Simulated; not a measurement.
Values are calculated unless marked as measured or tabulated.
Ionisation of Sg+, [Rn] 5f14 6d3 7s2, to Sg2+, [Rn] 5f14 6d3 7s1, under several functionals. Scalar-relativistic Kohn-Sham, spin-polarised, spherical densities, finite nucleus; open shells are filled with parallel spins first (spin-orbit coupling, left out, can overturn this in heavy ions); a radial shooting solver on a logarithmic mesh with Libxc functionals.

[
 {"functional": "exchange-only PBE", "E(Sg+) (hartree)": "-40447.3390", "Exc (hartree)": "-607.0284", "IE (eV)": "15.690", "-e(HOMO) (eV)": "11.731", "<r> HOMO (bohr)": "2.165", "IE error (eV)": "-1.410"},
 {"functional": "TASK exchange with Perdew-Wang LDA correlation", "E(Sg+) (hartree)": "-40457.2645", "Exc (hartree)": "-609.1445", "IE (eV)": "15.064", "-e(HOMO) (eV)": "13.031", "<r> HOMO (bohr)": "2.095", "IE error (eV)": "-2.036"},
 {"functional": "OLYP", "E(Sg+) (hartree)": "-40466.2970", "Exc (hartree)": "-626.5094", "IE (eV)": "16.442", "-e(HOMO) (eV)": "12.514", "<r> HOMO (bohr)": "2.119", "IE error (eV)": "-0.658"},
 {"functional": "Wu-Cohen GGA", "E(Sg+) (hartree)": "-40451.8109", "Exc (hartree)": "-611.5775", "IE (eV)": "16.570", "-e(HOMO) (eV)": "12.606", "<r> HOMO (bohr)": "2.139", "IE error (eV)": "-0.530"},
 {"functional": "r2SCAN", "E(Sg+) (hartree)": "-40459.2201", "Exc (hartree)": "-613.7946", "IE (eV)": "16.182", "-e(HOMO) (eV)": "12.862", "<r> HOMO (bohr)": "2.122", "IE error (eV)": "-0.918"},
 {"functional": "revPBE", "E(Sg+) (hartree)": "-40454.9381", "Exc (hartree)": "-614.7311", "IE (eV)": "16.505", "-e(HOMO) (eV)": "12.526", "<r> HOMO (bohr)": "2.139", "IE error (eV)": "-0.595"},
 {"functional": "XLYP", "E(Sg+) (hartree)": "-40457.4270", "Exc (hartree)": "-617.1111", "IE (eV)": "17.043", "-e(HOMO) (eV)": "12.320", "<r> HOMO (bohr)": "2.146", "IE error (eV)": "-0.057"},
 {"functional": "MS2 meta-GGA", "E(Sg+) (hartree)": "-40453.7347", "Exc (hartree)": "-611.2594", "IE (eV)": "16.543", "-e(HOMO) (eV)": "12.626", "<r> HOMO (bohr)": "2.137", "IE error (eV)": "-0.557"},
 {"functional": "B86b exchange with PBE correlation", "E(Sg+) (hartree)": "-40456.4277", "Exc (hartree)": "-616.1674", "IE (eV)": "16.700", "-e(HOMO) (eV)": "12.572", "<r> HOMO (bohr)": "2.141", "IE error (eV)": "-0.400"},
 {"functional": "PW91", "E(Sg+) (hartree)": "-40456.9712", "Exc (hartree)": "-616.7043", "IE (eV)": "16.746", "-e(HOMO) (eV)": "12.622", "<r> HOMO (bohr)": "2.140", "IE error (eV)": "-0.354"}
]

NIST Atomic Spectra Database: 17.1 eV (semi-empirical). Closest: XLYP. The Delta-SCF values span 1.98 eV, the total energies 18.96 hartree. The highest occupied level is 6d. Open shells are spherical and high-spin; term and fine-structure splittings are not resolved. Spin-orbit splitting is averaged out at the scalar-relativistic level.

Timing: 20 timed runs behind this took 0.28 to 0.48 s of wall time each (median 0.42 s), on one thread (processor not recorded).
